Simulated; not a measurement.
Consider the redistribution: `OC[B](Cl)[GeH3]` + `O[SiH2][SiH3]` → `OCBCl` + `O[SiH2][SiH2][GeH3]`.

Gas-phase electronic energies from the program, PBE0-D4/def2-TZVP geometries. CBS: MP2 limit from def2 TZ/QZ plus the TZ coupled-cluster correction, frozen cores. For Ge outer-core shells are correlated without core-valence functions, which leaves a few kJ/mol of doubt a bond. Scalar relativity is left out up to krypton. One conformer a species, not always the lowest.

```json
{"level": "HF/def2-TZVPP", "ΔE (kJ/mol)": "-38.9"}
{"level": "MP2/CBS(def2)", "ΔE (kJ/mol)": "-38.2"}
```

(1) What does CCSD(T)/CBS give? (An estimate is asked.)

Largest T1 diagnostic among the species: 0.012.

Results:

(1) The program gave: -36.7 kJ/mol. The listed levels differ from it by -2.2, -1.5 kJ/mol.

CCSD(T)/CBS has its own doubt, a few kJ/mol and more with outer-core shells, so smaller differences from it don't rank the levels.

Wall-clock times of runs on species here: CCSD(T)/def2-TZVPP single point (4 runs), 2.4 s to 6.3 min each. They ran on 2 to 4 threads of various AMD EPYC and Arm Neoverse processors, plus one NVIDIA H100 GPU for one of the runs. Shared hosts and GPUs; development build.
